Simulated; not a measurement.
Results of a calculation; reference values are marked as such.
Problem. Orbital eigenvalues (eV) of the einsteinium ion Es2+, [Rn] 5f11, of relativity; Dirac values are averaged over j with weights 2j + 1. Spin-unpolarised spherical Kohn-Sham, BLYP, point nucleus unless stated (finite: rms radius 5.8505 fm), a radial shooting solver on a logarithmic mesh with Libxc functionals. A level marked "c x" has the speed of light scaled by that factor and shares open shells by 2j + 1; other Dirac levels either fill j = l - 1/2 first or share by 2j + 1.

| shell | non-rel. |
|---|---|
| 4s | -1398.1 |
| 4p | -1252.4 |
| 4d | -979.47 |
| 4f | -598.19 |
| 5s | -312.28 |
| 5p | -253.16 |
| 5d | -148.33 |
| 6s | -51.115 |
| 6p | -35.198 |
| 5f | -25.652 |
| 6d (empty) | -13.866 |
| 7s (empty) | -12.992 |

Give the values at the level "Dirac, 2j+1 shares, finite nucleus".

Solution. 
shell       Dirac, 2j+1 shares, finite nucleus  change of magnitude (%)
4s                                     -1837.2                   +31.40
4p                                     -1418.3                   +13.25
4d                                     -971.39                    -0.82
4f                                     -551.80                    -7.76
5s                                     -430.46                   +37.84
5p                                     -294.39                   +16.29
5d                                     -145.09                    -2.19
6s                                     -71.987                   +40.83
6p                                     -40.393                   +14.76
5f                                     -18.668                   -27.23
6d (empty)                             -13.190                    -4.87
7s (empty)                             -15.776                   +21.43

Cost: of two timed runs behind this, the shorter took 0.12 s of wall time and the longer 0.16 s, on one thread (processor not recorded).
